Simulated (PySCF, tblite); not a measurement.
Isomers of C6H13FSSi. Computed with GFN2-xTB (tblite): harmonic, unscaled wavenumbers at the GFN2-xTB geometry, gas phase. Errors from tens to a few hundred cm⁻¹ against measured bands are possible. Modes of hydrogen on silicon and sulfur can be 10 to 20 % off. One conformer each.

Electronic energies: PBE0/pcSseg-1 single points on the GFN2-xTB geometries (PySCF, gas phase).

```csv
SMILES,"electronic energy, lowest = 0 (kcal/mol)"
C=C[Si@@H](F)C(C)(C)CS,0.0
CS/C=C(\C)C[SiH2]CF,45.2
CC(C)S[C@@H]1C[Si@H]1CF,56.0
CCC/C=C(\[SiH2]F)SC,3.9
CS/C(=C\C(C)C)[SiH2]F,3.2
```

Problem. How do GFN2-xTB zero-point energies change the relative energies?

Solution. 
```json
{"SMILES": "C=C[Si@@H](F)C(C)(C)CS", "ZPE (kcal/mol)": "107.9", "of it from modes above 1550 cm⁻¹": "56.9", "electronic (kcal/mol)": "0.0", "with ZPE, lowest = 0 (kcal/mol)": "0.0", "lowest mode (cm⁻¹)": "32", "rings": "0"}
{"SMILES": "CS/C(=C\\C(C)C)[SiH2]F", "ZPE (kcal/mol)": "108.2", "of it from modes above 1550 cm⁻¹": "56.5", "electronic (kcal/mol)": "3.2", "with ZPE, lowest = 0 (kcal/mol)": "3.5", "lowest mode (cm⁻¹)": "24", "rings": "0"}
{"SMILES": "CCC/C=C(\\[SiH2]F)SC", "ZPE (kcal/mol)": "108.4", "of it from modes above 1550 cm⁻¹": "56.5", "electronic (kcal/mol)": "3.9", "with ZPE, lowest = 0 (kcal/mol)": "4.4", "lowest mode (cm⁻¹)": "28", "rings": "0"}
{"SMILES": "CS/C=C(\\C)C[SiH2]CF", "ZPE (kcal/mol)": "106.7", "of it from modes above 1550 cm⁻¹": "56.2", "electronic (kcal/mol)": "45.2", "with ZPE, lowest = 0 (kcal/mol)": "44.0", "lowest mode (cm⁻¹)": "22", "rings": "0"}
{"SMILES": "CC(C)S[C@@H]1C[Si@H]1CF", "ZPE (kcal/mol)": "109.2", "of it from modes above 1550 cm⁻¹": "55.1", "electronic (kcal/mol)": "56.0", "with ZPE, lowest = 0 (kcal/mol)": "57.3", "lowest mode (cm⁻¹)": "28", "rings": "1"}
```

The zero-point energies span 2.5 kcal/mol, from `CS/C=C(\C)C[SiH2]CF` to `CC(C)S[C@@H]1C[Si@H]1CF`. The order is unchanged.

Problem. And how do the electronic energies of GFN2-xTB itself compare?

Solution. `C=C[Si@@H](F)C(C)(C)CS` 14.2; `CS/C(=C\C(C)C)[SiH2]F` 0.0; `CCC/C=C(\[SiH2]F)SC` 1.8; `CS/C=C(\C)C[SiH2]CF` 48.6; `CC(C)S[C@@H]1C[Si@H]1CF` 69.3 kcal/mol, lowest = 0. Against the energies above, taken from the same isomer `C=C[Si@@H](F)C(C)(C)CS`, the largest difference is 17.4 kcal/mol.

Problem. What do entropy and thermal enthalpy add at 298.15 K and 1 bar (rigid rotor, harmonic oscillator, one conformer each)?

Solution. 
```
                 SMILES  point group  symmetry number  S (cal/(mol K))  H − H(0) (kcal/mol)  ZPE + H − H(0) − TS (kcal/mol)
 C=C[Si@@H](F)C(C)(C)CS           C1                1            115.0                 8.90                            82.5
    CCC/C=C(\[SiH2]F)SC           C1                1            117.5                 8.87                            82.3
CC(C)S[C@@H]1C[Si@H]1CF           C1                1            115.6                 8.68                            83.4
```

Not tabulated: `CS/C(=C\C(C)C)[SiH2]F` (lowest mode only 24 cm⁻¹); `CS/C=C(\C)C[SiH2]CF` (lowest mode only 22 cm⁻¹).

Wall-clock times with 22 atoms in the input: PBE0/pcSseg-1 NMR shielding in PySCF (5 runs), 72 s to 2.3 min each. They ran on one thread of various Arm Neoverse and Intel Xeon processors. The hosts were shared with other jobs.
